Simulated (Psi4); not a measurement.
Cs, doublet (core potentials on Cs).

Psi4 was given this input:
```
memory 2 GB

molecule {
0 2
  Cs    0.00000000    0.00000000    0.00000000
}

set basis def2-svp
set reference uhf

energy('scf')
print_variables()
```

What number of basis functions does HF/def2-SVP give?

24
